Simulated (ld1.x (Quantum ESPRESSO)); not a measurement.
## LDA (PZ) RRKJ dataset for At (Z = 85), scalar-relativistic all-electron reference.

- Element: At (Z = 85)
- Generator: ld1.x (Quantum ESPRESSO) 7.5
- Type: norm-conserving RRKJ (Kleinman–Bylander form)
- Functional: LDA (PZ)
- Relativity: scalar-relativistic
- Frozen core: [Xe] 4f14 5d10
- Valence charge: 7
- Reference configuration: 6s2 6p5
- Partial waves: 6s (bound): rc 1.60 bohr; 6p (bound): rc 2.05 bohr; 6d channel at -0.05 Ry: rc 2.15 bohr
- Local potential: the d channel
- Core correction: a·sin(br)/r model core, default radius (core density twice the valence density)
- rho0: 0.01

(1) Does the generator finish with these settings?

## Answers

(1) No. ld1.x (Quantum ESPRESSO) 7.5 stopped with "compute_phi: phi has nodes before r_c": the RRKJ expansion in Bessel functions gave a pseudo-wave with a node inside its radius. Before that it printed "This function has    1 nodes for 0 < r <    2.029".

Cost: the calculation behind this lasted 0.14 s of wall time on one thread (processor not recorded).
